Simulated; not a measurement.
Results of a calculation; reference values are marked as such.
Correlation energies from several functionals, in hartree. Species: No+ [Rn] 5f14 7s1; I2+ [Kr] 4d10 5s2 5p3; Au+ [Xe] 4f14 5d10; Ca [Ar] 4s2; Ga+ [Ar] 3d10 4s2. Code: a radial shooting solver on a logarithmic mesh with Libxc functionals. Model: non-relativistic Kohn-Sham, exchange-only B88, spin-polarised, spherical densities, point nucleus. Every spin shell is full or empty, so the densities are truly spherical. Functionals are evaluated on that one density, not self-consistently.

functional      No+      I2+      Au+        Ca      Ga+
PW92        -10.933  -4.9521  -8.1711   -1.5751  -2.7128
VWN5        -10.976  -4.9742  -8.2046   -1.5821  -2.7255
Wigner      -5.4693  -2.6697  -4.2338   -1.0183  -1.5953
Chachiyo    -10.824  -4.8872  -8.0812   -1.5477  -2.6720
P86         -7.3716  -3.1315  -5.4018  -0.88778  -1.6270
AM05        -10.359  -4.6202  -7.6996   -1.4311  -2.4991
r2SCAN      -6.6652  -2.7747  -4.8582  -0.77948  -1.4590
Tao-Mo      -6.4724  -2.6684  -4.7051  -0.71539  -1.3650

Time and hardware: 5 timed runs behind this needed 0.16 to 0.37 s of wall time each (median 0.23 s), on one thread (processor not recorded).
